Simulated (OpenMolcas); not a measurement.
**Ionisation energies of curium**

```
Program             : OpenMolcas
Basis               : ANO-RCC-VQZP [10s9p7d5f3g2h]
Scalar Hamiltonian  : DKH2, point nucleus
Spin-orbit coupling : RASSI with atomic mean-field integrals over the reference wave functions, term energies averaged over their components
```

Active shells in each charge state: the valence f shell, with orbitals averaged over the low states. Where CASPT2's correlated closed shells are named, they are those of the first ion.

A. CASSCF
B. SS-CASPT2, IPEA 0.25 Eh, imaginary shift 0.1 Eh (closed shells correlated: 6s 6p)
C. SS-CASPT2, IPEA 0.25 Eh, imaginary shift 0.1 Eh (closed shells correlated: 5d 6s 6p)
D. SS-CASPT2, IPEA 0 Eh, imaginary shift 0.1 Eh (closed shells correlated: 6s 6p)

Energies in eV between the lowest computed levels, named as in B; reference values from the NIST Atomic Spectra Database with their kind.

| From | To | A | B | C | D | Spin-orbit share in B | Reference |
| --- | --- | --- | --- | --- | --- | --- | --- |
| Cm2+ 5f8 7F6 | Cm3+ 5f7 8S* 7/2 | 17.746 | 21.361 | 21.387 | 21.503 | +0.968 | 20.100 (semi-empirical) |
| Cm3+ 5f7 8S* 7/2 | Cm4+ 5f6 7F0 | 35.915 | 38.073 | 38.008 | 38.192 | -1.740 | 37.700 (semi-empirical) |
| Cm4+ 5f6 7F0 | Cm5+ 5f5 6H* 5/2 | 52.667 | 54.732 | 54.612 | 54.767 | -0.266 | 51.000 (theoretical) |
| Cm5+ 5f5 6H* 5/2 | Cm6+ 5f4 5I4 | 69.563 | 71.422 | 71.381 | 71.489 | -0.266 | 69.100 (theoretical) |

The lowest level within the active space need not be the ion's true ground level.

* marks odd parity.

Run time: the OpenMolcas run behind this needed 32 min on one thread (processor not recorded).
